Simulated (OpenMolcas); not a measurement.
Rh3+ (d6) in a complex was computed by CASSCF with the d shell active (OpenMolcas, ANO-RCC-VTZP on the metal). Its lowest spin-free states, and all those of the highest spin:

| 2S+1 | Degeneracy | E (cm-1) |
| --- | --- | --- |
| 3 | 2 | 0.0 |
| 3 | 1 | 1879 |
| 3 | 1 | 3441 |
| 1 | 1 | 5808 |
| 1 | 1 | 8724 |
| 1 | 2 | 9096 |
| 3 | 2 | 11535 |
| 1 | 1 | 14227 |
| 1 | 1 | 14996 |
| 1 | 2 | 19680 |
| 1 | 1 | 20028 |
| 1 | 1 | 34650 |
| 5 | 2 | 45730 |
| 5 | 1 | 47473 |
| 5 | 1 | 48195 |
| 5 | 1 | 108601 |

Problem. Is the site octahedral, tetrahedral or cube-like, axial, or of lower symmetry?

Solution. The states with 2S+1 = 5 have orbital degeneracies 2, 1, 1, 1. There are pairs but no triples, so the site is axial: not cubic, but with a proper or improper axis of order three or more. The run had Rh3+ with 4 ligands (cyanide (C-bound)) in square-planar coordination (D4h) at 1.92 Å. A charge of +0.25 e stands 2.6 Å behind each ligand. Ligand basis ANO-RCC-VDZP.

An orbital doublet at a regular site is open to a Jahn-Teller distortion, which this geometry leaves out. Without dynamic correlation the repulsion within the d shell is too large (B by tens of per cent), so at a given field states of lower spin stand too high. The least metal-like active orbital is 66 % on the metal (Löwdin) and no ligand orbital is active, so the numbers are rough, and ground spin, moment and any spin crossover can be artefacts of this space; highly charged d ions in such sites are as a rule low spin. With metal d orbitals alone the field can be off either way by tens of per cent. Ligand-to-metal charge-transfer states are missing. With cyanide B can be far above the real value. With no ligand orbital active B as a rule stays too high, so bands that hang on it stand too high and its fall with covalency is understated. No π* orbital is active, which lowers the field, and the bond length is a model value, so 10Dq can be off either way by tens of per cent, and charge-transfer states below the high d-d states are missing. No measured value stands beside these numbers; the geometry is a model, was not optimised and need not be the one that this ion takes.

Timing: the OpenMolcas run behind this (9 atoms in its input) needed 96 s (wall time) on one thread of Arm Neoverse V1. Launch command: `OMP_NUM_THREADS=1 MOLCAS_MEM=2457 MOLCAS_PROJECT=a pymolcas a.inp > a.log`. The host was shared with other jobs, which can slow a run.
